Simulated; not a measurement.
Results of a calculation; reference values are marked as such.
Dipole-allowed excitations along the series with 101 electrons in [Rn] 5f14 7s1. Level of theory: scalar-relativistic Kohn-Sham, PBE, spin-polarised, spherical densities, finite nucleus; open shells are filled with parallel spins first (spin-orbit coupling, left out, can overturn this in heavy ions); Fermi nuclear charge, rms radius of each element as measured or else 0.836 A^(1/3) + 0.57 fm (a radial shooting solver on a logarithmic mesh with Libxc functionals). Time-dependent linear response with the Hartree and adiabatic LDA kernel, continuum included through the Sternheimer equations, no spin-orbit coupling, so fine structure and intercombination lines are absent. Lines are the poles of the dipole polarisability below minus the highest occupied eigenvalue, found on a grid refined at the orbital gaps; the lowest seven at most are given, and weak or close lines can be missed. The first line takes the name of the lowest orbital gap if no other gap lies below it; otherwise a line is named after a gap within 0.6 % of it, if that gap stands alone.

| species | -e(HOMO) (eV) | lowest orbital gap (eV) | first line (eV) | f | static alpha (bohr^3) |
|---|---|---|---|---|---|
| No+ | 10.101 | 7s-7p 4.683 | 4.634 (7s-7p) | 0.969 | 44.50 |
| Lr2+ | 18.621 | 7s-7p 6.723 | 6.711 (7s-7p) | 1.07 | 24.11 |
| Rf3+ | 28.425 | 7s-7p 8.762 | 8.779 (7s-7p) | 1.13 | 15.52 |

Run times: 3 timed runs behind this took 15 to 33 s of wall time each, on one thread (processor not recorded).
